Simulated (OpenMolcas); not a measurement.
## How basis sets differ on C3H3F3O2 (methyl trifluoroacetate)

C3H3F3O2 has 11 atoms, charge 0, and is taken as a singlet. SMILES: `COC(=O)C(F)(F)F`. The coordinates come from a GFN2-xTB relaxation. This is one conformer, not always the lowest.

Each level gives the HOMO–LUMO gap (eV). The values are calculated.

```csv
level,kind,program,value (eV),CPU time
HF/ANO-S-MB,Hartree–Fock,OpenMolcas,16.53,2.8 s
HF/STO-3G,Hartree–Fock,OpenMolcas,17.11,2 s
HF/3-21G,Hartree–Fock,OpenMolcas,16.79,4 s
HF/6-31G,Hartree–Fock,OpenMolcas,16.60,4.4 s
HF/6-31G* (spherical functions),Hartree–Fock,OpenMolcas,17.14,15 s
HF/6-31G** (spherical functions),Hartree–Fock,OpenMolcas,17.15,20 s
HF/6-311G** (RICD fitting),Hartree–Fock,OpenMolcas,17.10,13 s
HF/6-311++G** (RICD fitting),Hartree–Fock,OpenMolcas,14.56,19 s
```

The values span 14.56 to 17.15 eV. A Hartree–Fock LUMO above zero doesn't converge with the basis: it sinks as sets grow more diffuse. Orbital gaps aren't excitation energies. CPU times are rough (shared hosts, several kinds of processor): they show what a rung costs within a factor of a few.

Hardware for the timed runs behind this: one thread of Arm Neoverse V1 or Arm Neoverse V2. The machines were shared with other jobs.
